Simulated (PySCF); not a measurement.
Orbital gap (eV) of eight silicon and germanium compounds: PBE beside HF, computed with PySCF for isolated molecules in the bases named; differences from unrounded values. The eight are the first of their class met in an unordered collection, after screening for sound electronic states; none was chosen by its value. Each molecule has one DFT geometry for both levels.

| molecule | basis | HF | PBE | difference |
|---|---|---|---|---|
| Se(NH2)(OSiH3) (H5NOSeSi), SMILES O([Se]N)[SiH3] | def2-TZVP | 12.12 | 3.44 | -8.69 |
| C3H4FNSi, SMILES C(/[SiH2]F)=C/C#N | def2-TZVP | 12.47 | 4.31 | -8.15 |
| C4H11FSi, SMILES C(C[SiH2]F)(C)C | def2-TZVP | 15.15 | 6.72 | -8.43 |
| Si(F)(Cl)2(OMe) (CH₃Cl₂FOSi), SMILES CO[Si](F)(Cl)Cl | def2-TZVP | 16.73 | ? | ? |
| C3H4F2Si, SMILES FC(F)C#C[SiH3] | def2-TZVP | 14.10 | 5.50 | -8.60 |
| N-methyl-N-silylethenamine (C₃H₉NSi), SMILES C=CN(C)[SiH3] | def2-TZVP | 11.91 | ? | ? |
| C₂H₄ClFOSi, SMILES [Si@H](Cl)(C(C)=O)F | def2-TZVP | 13.36 | 3.00 | -10.36 |
| chloro(chlorosilyloxy)silane (Cl2H4OSi2), SMILES Cl[SiH2]O[SiH2]Cl | def2-TZVP | 15.42 | ? | ? |

Task: Complete the blanks. (The exact figures need the calculation; the answer reports its results.)

Result: 
- N-methyl-N-silylethenamine (C₃H₉NSi), SMILES C=CN(C)[SiH3], PBE: 4.46
- N-methyl-N-silylethenamine (C₃H₉NSi), SMILES C=CN(C)[SiH3], difference: -7.45
- chloro(chlorosilyloxy)silane (Cl2H4OSi2), SMILES Cl[SiH2]O[SiH2]Cl, PBE: 6.58
- chloro(chlorosilyloxy)silane (Cl2H4OSi2), SMILES Cl[SiH2]O[SiH2]Cl, difference: -8.84
- Si(F)(Cl)2(OMe) (CH₃Cl₂FOSi), SMILES CO[Si](F)(Cl)Cl, PBE: 6.67
- Si(F)(Cl)2(OMe) (CH₃Cl₂FOSi), SMILES CO[Si](F)(Cl)Cl, difference: -10.06

PBE lies below HF in 8 and above it in 0 of the eight; the mean signed difference is -8.82 and the largest -10.36 eV.
